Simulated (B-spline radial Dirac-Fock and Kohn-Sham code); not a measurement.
## Run log: Cm

ΔSCF core binding energies without Breit or QED terms, calculated with a B-spline atomic structure program. Keys: rel is the Hamiltonian (dirac, or spin-free x2c and nr, where L3 and M5 stand for the whole 2p and 3d shells), method is hf or an exchange,correlation pair (spin-unpolarised, also for the hole states), nuc the nuclear model, radius_factor scales its radius, rmax is the box in bohr, h the logarithmic mesh step, order the B-spline order, points the quadrature points per cell, c_factor scales the speed of light, and damp, ndamp, maxit and tol steer the iteration. The run stops when the commutator error falls below 10·tol·max(1, Z/10), or the numerical noise floor, and the energy has settled to about 1e-8 Ha; the virial ratio is −V/T.

Input (task.json):

```json
{"items": [{"Z": 96, "q": 0, "cfg": [[1, 0, 2], [2, 0, 2], [2, 1, 6], [3, 0, 2], [3, 1, 6], [3, 2, 10], [4, 0, 2], [4, 1, 6], [4, 2, 10], [4, 3, 14], [5, 0, 2], [5, 1, 6], [5, 2, 10], [5, 3, 7], [6, 0, 2], [6, 1, 6], [6, 2, 1], [7, 0, 2]], "A": 247, "rrms": 5.8153, "do": "settings", "holes": ["K", "L3", "M5"],
  "settings": [{"rel": "dirac", "method": "hf", "nuc": "fermi", "radius_factor": 1.2, "rmax": 45.0, "h": 0.3, "order": 8, "points": 10, "c_factor": 1.0, "maxit": 60, "damp": 0.5, "ndamp": 3, "tol": 1e-08}]}]}
```

Command: `python xray2_run.py task.json out`

Ground-state iterations:

```
iter   energy (Ha)        error
   1   -31294.57240215  4.36e+00
   2   -31307.54904927  6.51e-01
   3   -31315.66165868  1.96e-01
   4   -31316.48322164  7.45e-02
   5   -31316.62183872  2.79e-02
   6   -31316.64605505  1.09e-02
   7   -31316.64878192  3.41e-03
   8   -31316.64949217  1.87e-03
   9   -31316.64967499  2.94e-04
  10   -31316.64968261  6.01e-05
  11   -31316.64968296  6.90e-06
  12   -31316.64968296  1.00e-06
  13   -31316.64968296  2.75e-07
```

The ground state converged in 13 iterations, with total energy -31316.64968 Ha, virial ratio 1.79983 and highest orbital energy -4.81 eV. ΔSCF binding energies: K (1s) 129012.0 eV, L3 (2p3/2) 19046.1 eV, M5 (3d5/2) 4027.4 eV.
